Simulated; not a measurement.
Reactions of `SB[SiH2][SeH]`.

Calculated with an electronic-structure code (gas phase, PBE0-D4/def2-TZVP geometries, no zero-point term in ΔE). CCSD(T)/CBS adds triple-zeta CCSD(T) − MP2 to the extrapolated MP2 energy (def2 sets, frozen cores). This one scheme is used for every species. Functionals use def2-TZVPP. Elements past krypton have def2 core potentials. For Ga, Se, Sn outer-core shells are correlated without core-valence functions, which leaves a few kJ/mol of doubt a bond. Scalar relativity is left out up to krypton. One conformer a species, not always the lowest.

```json
{"reaction": "`SB[SiH2][SeH]` + fluoromethane → `FC[SiH2]BS` + H₂Se", "MP2/CBS(def2) (kJ/mol)": "98", "ωB97X-V (kJ/mol)": "83"}
{"reaction": "`SB[SiH2][SeH]` + H₂ → `[SiH3][SeH]` + `BS`", "MP2/CBS(def2) (kJ/mol)": "-22", "ωB97X-V (kJ/mol)": "-30"}
{"reaction": "`SB[SiH2][SeH]` + CH₃SH → `CS[SiH2][SeH]` + `BS`", "MP2/CBS(def2) (kJ/mol)": "-80", "ωB97X-V (kJ/mol)": "-69"}
{"reaction": "`SB[SiH2][SeH]` + `[CH3][Ga]([CH3])[F]` → `[CH3][Ga]([F])[SeH]` + `C[SiH2]BS`", "MP2/CBS(def2) (kJ/mol)": "-43", "ωB97X-V (kJ/mol)": "-49"}
{"reaction": "`SB[SiH2][SeH]` + `P[SeH]` → `P[Se][SiH2][SeH]` + `BS`", "MP2/CBS(def2) (kJ/mol)": "-88", "ωB97X-V (kJ/mol)": "-72"}
{"reaction": "`SB[SiH2][SeH]` + `[SiH3][SnH2][Cl]` → `[SiH3][SiH2]BS` + `[Cl][SnH2][SeH]`", "MP2/CBS(def2) (kJ/mol)": "6", "ωB97X-V (kJ/mol)": "2"}
{"reaction": "`SB[SiH2][SeH]` + `BCC[SiH3]` → `BCBS` + `[SiH3]C[SiH2][SeH]`", "MP2/CBS(def2) (kJ/mol)": "-99", "ωB97X-V (kJ/mol)": "-93"}
{"reaction": "`SB[SiH2][SeH]` + ethanol → `CCOBS` + `[SiH3][SeH]`", "MP2/CBS(def2) (kJ/mol)": "-136", "ωB97X-V (kJ/mol)": "-136"}
{"reaction": "`SB[SiH2][SeH]` + `COC[SiH2]O` → `CO[SiH2][SeH]` + `O[SiH2]CBS`", "MP2/CBS(def2) (kJ/mol)": "-232", "ωB97X-V (kJ/mol)": "-211"}
{"reaction": "`SB[SiH2][SeH]` + `OCF` → `FCO[SiH2][SeH]` + `BS`", "MP2/CBS(def2) (kJ/mol)": "-107", "ωB97X-V (kJ/mol)": "-103"}
```

(1) Give the CCSD(T)/CBS values in the same order. (An estimate is asked.)

Largest T1 diagnostic: 0.016, for `[SiH3][SiH2]BS`.

Answers

(1) The calculation gave: 90, -25, -71, -45, -77, 2, -92, -133, -218, -101 kJ/mol.

Wall-clock times of runs on species here (2 to 13 atoms): PBE0-D4/def2-TZVPP single point (27 runs), 0.05 to 19 s each on 2 to 4 threads; wB97X-V/def2-TZVPP single point (27 runs), 0.15 to 30 s each on 2 to 4 threads; CCSD(T)/def2-TZVPP single point (27 runs), 0.1 s to 7 min each on 2 to 4 threads, plus one NVIDIA H100 GPU for one of the runs; PBE0-D4/def2-TZVP vibrational analysis (20 runs), 0.15 s to 7.7 min each on 2 to 4 threads, plus one NVIDIA H100 GPU for one of the runs. They ran on various AMD EPYC, Arm Neoverse and Intel Xeon processors (where recorded). Some hosts and some GPUs were shared, and the program was a development build.
